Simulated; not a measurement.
A set of 12 reactions (ligand exchange), with CCSD(T)/CBS values in kJ/mol:

```json
{"reaction": "`C[SiH](S)N[SiH3]` + H₂S → `C[SiH](S)S` + `N[SiH3]`", "ΔE": "5.9"}
{"reaction": "`CCBS` + `[SiH3]S` → `CCBS[SiH3]` + H₂S", "ΔE": "3.0"}
{"reaction": "`FBBCl` + NH₃ → `NBBF` + HCl", "ΔE": "-44.1"}
{"reaction": "`C[O][Al]([OH])[Cl]` + HCl → `[OH][Al]([Cl])[Cl]` + CH₃OH", "ΔE": "-26.9"}
{"reaction": "`C[SiH2][SiH](O)F` + H–F → `O[SiH](F)[SiH2]F` + CH₄", "ΔE": "-121.7"}
{"reaction": "`[InH2][I]` + CH₃NH₂ → `C[NH][InH2]` + HI", "ΔE": "137.0"}
{"reaction": "`C=C[SiH](F)OC` + `N=C=O` → `CO[SiH](F)N=C=O` + `C=C`", "ΔE": "-103.7"}
{"reaction": "`C[BH][GaH2]` + NH₃ → `CBN` + `[GaH3]`", "ΔE": "-150.3"}
{"reaction": "`CO[SiH](O)O` + H₂S → `CO[SiH](O)S` + H₂O", "ΔE": "51.0"}
{"reaction": "`C[SiH2]F` + `BC(=C)O` → `BC(=C)O[SiH2]F` + CH₄", "ΔE": "-98.0"}
{"reaction": "`N#[C][SnH2][F]` + H–F → `[F][SnH2][F]` + `C#N`", "ΔE": "-37.5"}
{"reaction": "`O[Si](O)(O)[TeH]` + H₂S → `O[Si](O)(O)S` + H₂Te", "ΔE": "-6.9"}
```

Computed with an electronic-structure code on PBE0-D4/def2-TZVP structures; ΔE is electronic, products minus reactants. CCSD(T)/CBS adds triple-zeta CCSD(T) − MP2 to the extrapolated MP2 energy (def2 sets, frozen cores). This one scheme is used for every species. DFT in def2-TZVPP. B3LYP here is the variant with VWN-RPA as its local correlation; programs differ in this. def2 core potentials past Kr. For Ga, I, In, Sn, Te outer-core shells are correlated without core-valence functions, which leaves a few kJ/mol of doubt a bond. Scalar relativity is left out up to krypton. One conformer a species, not always the lowest.

Task: Give the mean, mean absolute and largest difference (level minus CCSD(T)/CBS, kJ/mol) for: B3LYP-D4, ωB97X-V, ωB97M-V, B2PLYP, PBE, r2SCAN, HF/def2-TZVPP, MP2/def2-TZVPP, SCS-MP2/def2-TZVPP, CCSD/def2-TZVPP, CCSD(T)/def2-TZVPP, MP2/def2-QZVPP, SCS-MP2/def2-QZVPP, MP2/CBS(def2). (Estimate.)

Result: the program gave:
| level | mean | mean absolute | largest |
| --- | --- | --- | --- |
| B3LYP-D4 | -1.9 | 3.6 | -9.5 |
| ωB97X-V | -1.4 | 3.2 | -8.1 |
| ωB97M-V | -1.4 | 3.1 | -11.0 |
| B2PLYP | -2.3 | 4.7 | -11.1 |
| PBE | -0.5 | 6.2 | 17.2 |
| r2SCAN | -2.0 | 4.5 | -12.3 |
| HF/def2-TZVPP | -2.5 | 13.3 | 30.2 |
| MP2/def2-TZVPP | -0.5 | 2.9 | -9.6 |
| SCS-MP2/def2-TZVPP | -1.3 | 4.2 | -9.9 |
| CCSD/def2-TZVPP | -0.2 | 4.0 | 8.6 |
| CCSD(T)/def2-TZVPP | -0.2 | 3.5 | -8.3 |
| MP2/def2-QZVPP | -0.6 | 2.4 | -6.9 |
| SCS-MP2/def2-QZVPP | -1.4 | 2.8 | -7.8 |
| MP2/CBS(def2) | -0.4 | 2.9 | 5.2 |

The largest T1 diagnostic in the set is 0.018, for `N=C=O` (customary mark 0.02).

CCSD(T)/CBS is a level of theory with its own doubt, and the functionals carry their triple-zeta basis error, so these figures describe this set and don't rank the functionals.

Wall-clock times of runs on species here (2 to 14 atoms): PBE0-D4/def2-TZVPP single point (41 runs), 0.15 to 27 s each on 2 to 4 threads, plus one NVIDIA H100 GPU for 3 of the runs; wB97X-V/def2-TZVPP single point (41 runs), 0.4 to 32 s each on 2 to 4 threads, plus one NVIDIA H100 GPU for 3 of the runs; CCSD(T)/def2-QZVPP single point (18 runs), 0.75 to 87 s each on 2 to 4 threads, plus one NVIDIA H100 GPU for 5 of the runs; PBE0-D4/def2-TZVP vibrational analysis (36 runs), 0.8 s to 6.5 min each on 2 to 4 threads, plus one NVIDIA H100 GPU for one of the runs. They ran on various AMD EPYC, Arm Neoverse and Intel Xeon processors (where recorded). Some hosts and some GPUs were shared with other jobs. The program was a development build.
